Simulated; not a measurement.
Results at the PBE0-D4/def2-TZVP geometry: HOMO energy (ωB97M-V/def2-TZVPP) -12.68 eV; HOMO–LUMO gap (B3LYP/def2-TZVPP) 8.81 eV; LUMO energy (PBE0/def2-TZVPP) -0.74 eV.

(1) Which molecule gave them?
A. `[BH3-][OH2+]`
B. `[CH3][Al-]([SH2+])([Cl])[Cl]`
C. `CC#[N+][B-](F)(F)F`
D. `C[S+](C)[AlH3-]`

Results:

(1) C. The others give `[BH3-][OH2+]`: -10.51, 7.17, -0.38; `[CH3][Al-]([SH2+])([Cl])[Cl]`: -10.33, 6.77, -0.85; `C[S+](C)[AlH3-]`: -9.82, 7.20, 0.05.

B3LYP here is the variant with VWN-RPA as its local correlation; programs differ in this.

Wall-clock times of runs on species here: PBE0-D4/def2-TZVP vibrational analysis (4 runs), 14 s to 2.9 min each. They ran on 4 threads of various Arm Neoverse and Intel Xeon processors. Shared hosts; development build.
